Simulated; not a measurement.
The numbers below are computed, except where a source is named.
Species: U73+. Configuration: [Ar] 3d1. Code: a radial shooting solver on a logarithmic mesh with Libxc functionals. Model: Dirac Kohn-Sham, LB94 model potential, spin-unpolarised, spherical densities, finite nucleus; open shells fill j = l - 1/2 first; Fermi nuclear charge, rms radius 5.8571 fm.

Unscreened Slater integrals over Kohn-Sham orbitals (cm^-1). Large and small components are both included. Empty in this configuration: 3d5/2.

integral,value
"F0(3d3/2,3d3/2)",1602400
"F2(3d3/2,3d3/2)",820730
"F0(3d3/2,3p3/2)",1444700
"F2(3d3/2,3p3/2)",670540
"G1(3d3/2,3p3/2)",665590
"G3(3d3/2,3p3/2)",452640
"F0(3d3/2,3p1/2)",1542700
"G1(3d3/2,3p1/2)",830500
"F0(3d3/2,3s1/2)",1481000
"G2(3d3/2,3s1/2)",577490
"F0(3d3/2,3d5/2)",1572200
"F2(3d3/2,3d5/2)",810160
"G2(3d3/2,3d5/2)",783380
"G4(3d3/2,3d5/2)",507320
"F0(3p3/2,3p3/2)",1355000
"F2(3p3/2,3p3/2)",668780
"F0(3p3/2,3p1/2)",1428800
"G2(3p3/2,3p1/2)",658220
"F0(3p3/2,3s1/2)",1381300
"G1(3p3/2,3s1/2)",885610
"F0(3p3/2,3d5/2)",1423000
"F2(3p3/2,3d5/2)",675050
"G1(3p3/2,3d5/2)",688200
"G3(3p3/2,3d5/2)",468480
"F0(3p1/2,3p1/2)",1523200
"F0(3p1/2,3s1/2)",1461300
"G1(3p1/2,3s1/2)",887040
"F0(3p1/2,3d5/2)",1515800
"G3(3p1/2,3d5/2)",539190
"F0(3s1/2,3s1/2)",1413100
"F0(3s1/2,3d5/2)",1458200
"G2(3s1/2,3d5/2)",590230
"F0(3d5/2,3d5/2)",1544400
"F2(3d5/2,3d5/2)",802350
"F4(3d5/2,3d5/2)",520020

The calculation behind this took 0.13 s on one thread (processor not recorded).
